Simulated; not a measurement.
Two members of one family (GaEt3 adduct), computed with an electronic-structure code in the gas phase. Binding counts from free atoms in the multiplicity of their measured ground term, without zero-point energy. The structures are stationary points that may keep the symmetry of their start.

First: Ga(THF)Et3 (singlet, charge 0, PBE-D4/def2-SVP geometry).

```xyz
35

Ga    0.173   -0.432    0.878
O    -0.751    1.060   -0.465
C    -1.379    0.638   -1.700
C    -0.533    1.238   -2.847
C     0.552    2.075   -2.127
C    -0.044    2.286   -0.737
H    -2.423    1.020   -1.711
H    -1.410   -0.466   -1.688
H    -0.083    0.451   -3.481
H    -1.162    1.871   -3.503
H     1.496    1.500   -2.043
H     0.776    3.028   -2.643
H     0.696    2.427    0.073
H    -0.767    3.134   -0.716
C     1.831   -0.826   -0.201
C     2.718   -1.892    0.459
H     2.414    0.113   -0.338
H     1.536   -1.158   -1.222
H     3.636   -2.119   -0.128
H     3.056   -1.581    1.470
H     2.179   -2.856    0.590
C    -1.311   -1.795    0.846
C    -1.139   -2.943   -0.157
H    -2.275   -1.264    0.676
H    -1.396   -2.201    1.878
H    -1.977   -3.675   -0.132
H    -1.067   -2.581   -1.207
H    -0.207   -3.516    0.029
C     0.306    0.772    2.481
C    -1.032    1.371    2.930
H     1.057    1.575    2.301
H     0.743    0.157    3.301
H    -0.947    2.001    3.843
H    -1.485    2.009    2.140
H    -1.780    0.580    3.153
```

```json
{"level": "PBE-D4/def2-SVP", "HOMO (eV)": "-4.98", "LUMO (eV)": "0.07", "gap (eV)": "5.04", "binding per atom (eV)": "4.14"}
{"level": "PBE-D4/def2-TZVP", "HOMO (eV)": "-5.09", "LUMO (eV)": "-0.29", "gap (eV)": "4.80", "binding per atom (eV)": "4.10"}
{"level": "r2SCAN-D4/def2-TZVP", "HOMO (eV)": "-5.31", "LUMO (eV)": "0.19", "gap (eV)": "5.50", "binding per atom (eV)": "4.04"}
{"level": "PBE0-D4/def2-SVP", "HOMO (eV)": "-6.20", "LUMO (eV)": "0.95", "gap (eV)": "7.16", "binding per atom (eV)": "4.10"}
{"level": "PBE0-D4/def2-TZVP", "HOMO (eV)": "-6.26", "LUMO (eV)": "0.55", "gap (eV)": "6.81", "binding per atom (eV)": "4.05"}
```

Second: Ga(NH2tBu)Et3 (singlet, charge 0, PBE-D4/def2-SVP geometry).

```csv
atom,x (Å),y (Å),z (Å)
Ga1,0.390,0.531,-0.682
N2,0.233,-0.995,0.891
C3,-0.737,-1.028,2.034
C4,-0.504,-2.307,2.859
C5,-0.498,0.214,2.899
C6,-2.158,-1.020,1.455
H7,0.133,-1.860,0.338
H8,1.193,-1.031,1.264
H9,-0.658,-3.217,2.241
H10,-1.208,-2.360,3.714
H11,0.526,-2.338,3.270
H12,0.541,0.240,3.289
H13,-0.666,1.142,2.320
H14,-1.185,0.213,3.768
H15,-2.345,-0.099,0.871
H16,-2.325,-1.888,0.785
H17,-2.902,-1.075,2.273
C18,-1.359,0.410,-1.682
C19,-1.222,0.957,-3.112
H20,-2.155,0.970,-1.141
H21,-1.705,-0.647,-1.716
H22,-2.167,0.899,-3.696
H23,-0.910,2.024,-3.117
H24,-0.453,0.404,-3.691
C25,1.927,-0.397,-1.620
C26,1.605,-1.790,-2.177
H27,2.818,-0.439,-0.952
H28,2.235,0.273,-2.456
H29,2.447,-2.250,-2.742
H30,1.348,-2.522,-1.375
H31,0.731,-1.766,-2.864
C32,0.868,2.234,0.287
C33,1.528,3.252,-0.656
H34,1.555,2.005,1.134
H35,-0.042,2.683,0.747
H36,1.809,4.201,-0.148
H37,2.455,2.846,-1.113
H38,0.858,3.529,-1.498
```

Estimate how these quantities change from the first to the second (second minus first).


```tsv
level	Δ HOMO (eV)	Δ LUMO (eV)	Δ gap (eV)	Δ binding per atom (eV)
PBE-D4/def2-SVP	0.12	-0.32	-0.44	-0.09
PBE-D4/def2-TZVP	0.11	-0.42	-0.52	-0.08
r2SCAN-D4/def2-TZVP	0.11	-0.37	-0.48	-0.08
PBE0-D4/def2-SVP	0.12	-0.35	-0.47	-0.08
PBE0-D4/def2-TZVP	0.11	-0.44	-0.55	-0.08
```

Wall-clock times with 35 to 38 atoms in the input: PBE-D4/def2-SVP single point (2 runs), 8 to 11 s each; PBE-D4/def2-TZVP single point (2 runs), 16 to 20 s each; r2SCAN-D4/def2-TZVP single point (2 runs), 30 to 43 s each; PBE-D4/def2-SVP relaxation (2 runs), 41 to 64 s each; PBE0-D4/def2-SVP single point (6 runs), 19 to 97 s each; PBE0-D4/def2-TZVP single point (2 runs), 49 to 72 s each. They ran on 4 threads of Arm Neoverse V1. Launch command: `dft run in.yaml --threads 4 --pin off --events-out ev --progress --plain --max-ram 6963MiB`. The times give a sense of scale, and aren't a controlled comparison. The hosts were shared, and the program was a development build.
